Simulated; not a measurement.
Values are calculated unless marked as measured or tabulated.
Tm2+, 67 electrons, occupied as [Xe] 4f13. Code: a radial shooting solver on a logarithmic mesh with Libxc functionals. Model: Dirac Kohn-Sham, PBEsol, spin-unpolarised, spherical densities, finite nucleus; open shells fill j = l - 1/2 first; Fermi nuclear charge, rms radius 5.2256 fm.

Spin-orbit splittings of the eigenvalues, e(l+1/2) - e(l-1/2), with zeta = 2 splitting/(2l+1) and mean radii in bohr:

| shell | occ. | splitting (eV) | zeta (eV) | <r> j=l-1/2 | <r> j=l+1/2 |
|---|---|---|---|---|---|
| 2p | 6 | 979.6 | 653.1 | 0.07009 | 0.07748 |
| 3p | 6 | 206.8 | 137.9 | 0.2103 | 0.2242 |
| 3d | 10 | 45.22 | 18.09 | 0.1973 | 0.2016 |
| 4p | 6 | 46.74 | 31.16 | 0.5063 | 0.5384 |
| 4d | 10 | 8.501 | 3.400 | 0.5654 | 0.5768 |
| 4f | 13 | 1.199 | 0.3427 | 0.7892 | 0.8090 |
| 5p | 6 | 5.777 | 3.851 | 1.386 | 1.496 |
| 5d | 0 | 0.3731 | 0.1492 | 2.382 | 2.444 |

The calculation behind this took 0.22 s on one thread (processor not recorded).
